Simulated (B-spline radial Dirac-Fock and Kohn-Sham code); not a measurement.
# Fm⁶¹⁺: scattering cross sections and density moments

System: Fm⁶¹⁺, configuration [Kr] 4d3.

Calculated with a B-spline atomic structure program, using relativistic Hartree-Fock (Dirac-Fock) wave functions, averaged over the configuration.

```
Sum of ⟨r⟩                          : 5.639 bohr
Sum of ⟨r²⟩                         : 1.267 bohr²
Sum of ⟨1/r⟩                        : 788.67 per bohr
Langevin diamagnetic susceptibility : -1.00 × 10⁻⁶ cm³/mol
Lamb shielding (α²/3)Σ⟨1/r⟩         : 14000 ppm
```

Coherent scattering is the Thomson cross section weighted by f₀², without anomalous dispersion; incoherent scattering is Klein-Nishina weighted by S. The Lamb formula is the non-relativistic shielding expression. Electron correlation is left out. A dash stands where the photon energy is too low for the impulse approximation behind that column.

```
hν (keV)  coherent (b)  incoherent (b)  incoherent per electron (b)
       1          1010               –                            –
       2          1006               –                            –
      10         875.0               –                            –
 17.4793         685.9               –                            –
      20         625.6           4.220                        0.108
     200         29.25           12.82                        0.329
     500         5.762           10.47                        0.268
    1000         1.566           7.979                        0.205
```

Incoherent scattering overtakes coherent scattering between 200 and 500 keV.
